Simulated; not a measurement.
[FeCp(C5H4CCH)]+ (C12H10Fe⁺). The state is a doublet with charge 1. Geometry PBE-D4/def2-SVP; atoms count from 1.

```xyz
23

Fe    0.169   -0.287   -0.263
C    -1.807   -0.633   -0.748
C    -1.065   -1.837   -0.998
C    -0.064   -1.547   -1.978
C    -0.173   -0.166   -2.336
C    -1.254    0.407   -1.580
H    -2.646   -0.525   -0.048
H    -1.221   -2.805   -0.506
H     0.691   -2.251   -2.353
H     0.469    0.366   -3.051
H    -1.597    1.448   -1.632
C     0.407    0.950    1.484
C    -0.558    1.839    2.015
C    -1.370    2.620    2.498
C     1.385    1.259    0.466
C     2.146    0.073    0.200
C     1.623   -0.986    1.023
C     0.539   -0.454    1.798
H    -2.079    3.313    2.938
H     1.517    2.244   -0.001
H     2.983   -0.008   -0.505
H     1.988   -2.021    1.059
H    -0.084   -0.999    2.518
```

Single mean-field runs in def2-TZVP are fitted with def2-universal-jkfit.

Question: Estimate the Mulliken populations from the PBE0/def2-TZVP orbitals of the program.

Answer: 
| atom | charge (e) | spin (α − β) | d electrons |
| --- | --- | --- | --- |
| Fe1 | 0.16 | 1.33 | 6.64 |
| C2 | -0.13 | -0.04 | – |
| C3 | -0.09 | -0.03 | – |
| C4 | -0.10 | -0.03 | – |
| C5 | -0.09 | -0.03 | – |
| C6 | -0.13 | -0.04 | – |
| H7 | 0.18 | 0.00 | – |
| H8 | 0.18 | 0.00 | – |
| H9 | 0.18 | 0.00 | – |
| H10 | 0.18 | 0.00 | – |
| H11 | 0.18 | 0.00 | – |
| C12 | 0.16 | -0.04 | – |
| C13 | -0.14 | 0.01 | – |
| C14 | -0.05 | 0.00 | – |
| C15 | -0.13 | -0.03 | – |
| C16 | -0.09 | -0.04 | – |
| C17 | -0.09 | -0.04 | – |
| C18 | -0.13 | -0.03 | – |
| H19 | 0.23 | 0.00 | – |
| H20 | 0.19 | 0.00 | – |
| H21 | 0.18 | 0.00 | – |
| H22 | 0.18 | 0.00 | – |
| H23 | 0.19 | 0.00 | – |
Mulliken values depend strongly on the basis.

Question: Where does the spin sit?

Answer: Summed by element: Fe 1.33, C -0.34, H 0.01, of 1 unpaired in all. Largest on single atoms: Fe1 1.33, C16 -0.04, C17 -0.04.

Question: And the Mayer bond orders between heavy atoms (over 0.3)?

Answer: Fe1–C2 0.47 (2.06 Å); Fe1–C3 0.43 (2.11 Å); Fe1–C4 0.41 (2.14 Å); Fe1–C5 0.44 (2.11 Å); Fe1–C6 0.48 (2.06 Å); Fe1–C15 0.46 (2.10 Å); Fe1–C16 0.46 (2.06 Å); Fe1–C17 0.46 (2.06 Å); Fe1–C18 0.45 (2.10 Å); C2–C3 1.22 (1.44 Å); C2–C6 1.23 (1.44 Å); C3–C4 1.23 (1.43 Å); C4–C5 1.23 (1.43 Å); C5–C6 1.21 (1.44 Å); C12–C13 1.38 (1.42 Å); C12–C15 1.10 (1.45 Å); C12–C18 1.10 (1.45 Å); C13–C14 2.65 (1.23 Å); C15–C16 1.20 (1.43 Å); C16–C17 1.21 (1.44 Å); C17–C18 1.20 (1.43 Å).
